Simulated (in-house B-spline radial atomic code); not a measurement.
Settings and results of a run for the francium ion Fr⁴⁹⁺. Method: Dirac-Hartree-Fock, average of configuration, Fermi nucleus of rms radius 5.6951 fm. Calculated with an all-electron radial atomic-structure program (B-spline basis).

Command:
```bash
python run_scf.py task.json out
```
Settings (nuclear radius in fm, mass in u):
```
Z                87
configuration    [Kr] 4d2
hamiltonian      dirac
method           hf
spin_polarised   False
nucleus          fermi
rms_radius       5.6951
atomic_mass      223.01973
speed_of_light   137.035999084
```

Output (hartree, bohr):
```
 radial grid: 56 intervals, B-splines of order 8, outer radius 2.0926 bohr

 iter        energy (Eh)    residual
    1      -22443.832793    1.15e+01
    2      -22592.900957    1.65e+00
    3      -22595.925948    7.06e-01
    4      -22596.477645    3.01e-01
    5      -22596.596552    4.53e-02
    6      -22596.599384    3.12e-04
    7      -22596.599384    7.08e-06
    8      -22596.599384    1.10e-07

 total energy                    -22596.59938
 kinetic                           27205.2804
 electron-nucleus                 -54006.2299
 electron-electron                  4204.3500

 first-order corrections (not in the total)
   Gaunt                            33.2853
   retardation                      -3.4587
   frequency dependence             -0.7662
   self-energy                      26.7579
   Uehling                          -6.1445
   Wichmann-Kroll                    0.3059
   recoil                            0.0341

 orbital      occ     eigenvalue          <r>       <r^2>       <1/r>     <1/r^2>       r_max    small
 1s1/2      2.000     -3834.8471    0.0148025 0.000305685     111.256     32460.2    0.008956  1.12e-01
 2s1/2      2.000      -782.6307    0.0614062  0.00453389     27.8454     4925.96     0.05272  2.61e-02
 2p1/2      2.000      -755.7326    0.0501364  0.00316708     27.7484     1557.68      0.0382  2.62e-02
 2p3/2      4.000      -648.5689    0.0596214  0.00433025     21.3732     626.088     0.04646  2.27e-02
 3s1/2      2.000      -262.0475     0.157624     0.02854     10.3377     1179.27      0.1475  9.14e-03
 3p1/2      2.000      -250.1508     0.148497   0.0257622     10.2297     384.105      0.1371  9.07e-03
 3p3/2      4.000      -224.8038     0.164583   0.0314223     8.57166     158.321      0.1531  8.10e-03
 3d3/2      4.000      -206.0753     0.142557    0.023733     8.42122     88.8523      0.1183  7.88e-03
 3d5/2      6.000      -200.8095     0.147398   0.0252425     8.06799     79.8953      0.1227  7.63e-03
 4s1/2      2.000      -121.0307     0.319635    0.115025     4.85262     375.656      0.3147  3.89e-03
 4p1/2      2.000      -115.4136     0.315459    0.112879     4.76987     122.831      0.3095  3.82e-03
 4p3/2      4.000      -107.2505     0.339279    0.130271     4.21155     52.7912       0.335  3.51e-03
 4d3/2      0.800       -99.4536     0.326275    0.121864     4.10125     29.6556      0.3178  3.37e-03
 4d5/2      1.200       -97.7746     0.332955    0.126714     3.98027     26.9355      0.3248  3.29e-03

 Slater integrals (Eh)
   F0(4p1/2,4p1/2)               2.841947
   F0(4p1/2,4p3/2)               2.732815
   G2(4p1/2,4p3/2)               1.360454
   F0(4p1/2,4d3/2)               2.789787
   G1(4p1/2,4d3/2)               1.789781
   F0(4p1/2,4d5/2)               2.759720
   G3(4p1/2,4d5/2)               1.122201
   F0(4p3/2,4p3/2)               2.640469
   F2(4p3/2,4p3/2)               1.369732
   F0(4p3/2,4d3/2)               2.687382
   F2(4p3/2,4d3/2)               1.363731
   G1(4p3/2,4d3/2)               1.643217
   G3(4p3/2,4d3/2)               1.064837
   F0(4p3/2,4d5/2)               2.661624
   F2(4p3/2,4d5/2)               1.356810
   G1(4p3/2,4d5/2)               1.660331
   G3(4p3/2,4d5/2)               1.072180
   F0(4d3/2,4d3/2)               2.748792
   F2(4d3/2,4d3/2)               1.392869
   F0(4d3/2,4d5/2)               2.720207
   F2(4d3/2,4d5/2)               1.379906
   G2(4d3/2,4d5/2)               1.369385
   G4(4d3/2,4d5/2)               0.935038
   F0(4d5/2,4d5/2)               2.692931
   (list cut)
```


For the Dirac Hamiltonian the kinetic term is c α·p + (β - 1)c².

Timing: a run of the calculation behind this took 0.71 s (wall time) on one thread (processor not recorded).
